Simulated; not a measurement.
System: SbI₂, net charge 0, doublet state. SMILES: [Sb]([I])[I]
Coordinates optimised at B3LYP-D3(BJ)/def2-TZVP:
```
Sb
I 1 2.7314
I 1 2.7314 2 101.05
```
Charge 0, spin multiplicity 2.

Wanted: atomisation energy, in kcal/mol. Terms: spin-orbit terms left out; STO-3G and 3-21G all-electron and non-relativistic; UHF or UKS for open shells; atomisation electronic, to ground-state atoms; def2 sets with scalar-relativistic core potentials past Kr; no dispersion term unless named. First-principles rows: single points at B3LYP-D3(BJ) geometries.

```csv
species,coefficient,"E at HF/3-21G, Eh","E at B3LYP/def2-TZVPD, Eh"
[I][Sb][I],-1,-20061.86021,-836.02200
I atom,+2,-6887.84045,-297.77848
Sb atom,+1,-6286.14473,-240.29387
```

 1 Eh = 627.5095 kcal/mol.

Task: Work the quantity out at each level.

Result: 
- HF/3-21G: the sum of coefficient times E is 0.03458 Eh, or 21.70 kcal/mol. Result: 21.7 kcal/mol.
- B3LYP/def2-TZVPD: the sum of coefficient times E is 0.17117 Eh, or 107.41 kcal/mol. Result: 107.4 kcal/mol.
